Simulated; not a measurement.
Reactions of `C#[C][Hf]([F])([F])[F]`.

Program: an electronic-structure code. Geometries: PBE0-D4/def2-TZVP. ΔE: electronic, gas phase. CBS: MP2 limit from def2 TZ/QZ plus the TZ coupled-cluster correction, frozen cores. This one scheme is used for every species. Elements past krypton have def2 core potentials. For Hf, I, In outer-core shells are correlated without core-valence functions, which leaves a few kJ/mol of doubt a bond. One conformer a species, not always the lowest.

```csv
reaction,HF/CBS(def2) (eV),CCSD(T)/CBS(def2) (eV)
`C#[C][Hf]([F])([F])[F]` + HCl → `[F][Hf]([F])([F])[Cl]` + acetylene,-1.40,-1.30
`C#[C][Hf]([F])([F])[F]` + `C[NH][Al]([F])[F]` → `C[NH][Hf]([F])([F])[F]` + `C#[C][Al]([F])[F]`,0.01,-0.06
`C#[C][Hf]([F])([F])[F]` + `C#[C][Al]([CH3])[C]#C` → `C#[C][Hf]([F])([F])[C]#C` + `C#[C][Al]([CH3])[F]`,0.21,0.22
`C#[C][Hf]([F])([F])[F]` + `OC[SiH2]S` → `C#[C][Hf]([OH])([F])[F]` + `FC[SiH2]S`,0.41,0.45
`C#[C][Hf]([F])([F])[F]` + `N[Si](F)(Cl)Cl` → `[NH2][Hf]([F])([F])[F]` + `C#C[Si](F)(Cl)Cl`,0.15,0.03
`C#[C][Hf]([F])([F])[F]` + `[OH][AlH][I]` → `[F][Hf]([F])([F])[I]` + `C#[C][AlH][OH]`,-0.25,-0.20
`C#[C][Hf]([F])([F])[F]` + `CCc1ccccc1` → `[F][Hf]([F])([F])[c]1ccccc1` + `C#CCC`,0.61,0.58
`C#[C][Hf]([F])([F])[F]` + HI → `[F][Hf]([F])([F])[I]` + acetylene,-1.25,-1.19
`C#[C][Hf]([F])([F])[F]` + `NC(F)(F)S` → `[F][Hf]([F])([F])[F]` + `C#CC(N)(F)S`,-1.34,-1.53
`C#[C][Hf]([F])([F])[F]` + `CC[N](C)[InH][Cl]` → `CC[N](C)[Hf]([F])([F])[F]` + `C#[C][InH][Cl]`,-0.58,-0.44
```

Largest T1 diagnostic: 0.016, for `C#[C][Hf]([F])([F])[F]`.

Wall times of runs on species here (2 to 18 atoms): PBE0-D4/def2-TZVP relaxation (29 runs), 0.65 to 79 s each on 2 to 8 threads, plus one NVIDIA H100 GPU for 4 of the runs; PBE0-D4/def2-TZVP vibrational analysis (26 runs), 1.5 s to 3.8 min each on 2 to 8 threads, plus one NVIDIA H100 GPU for 2 of the runs. They ran on various AMD EPYC, Arm Neoverse and Intel Xeon processors (where recorded). Some hosts and some GPUs were shared, and the program was a development build.
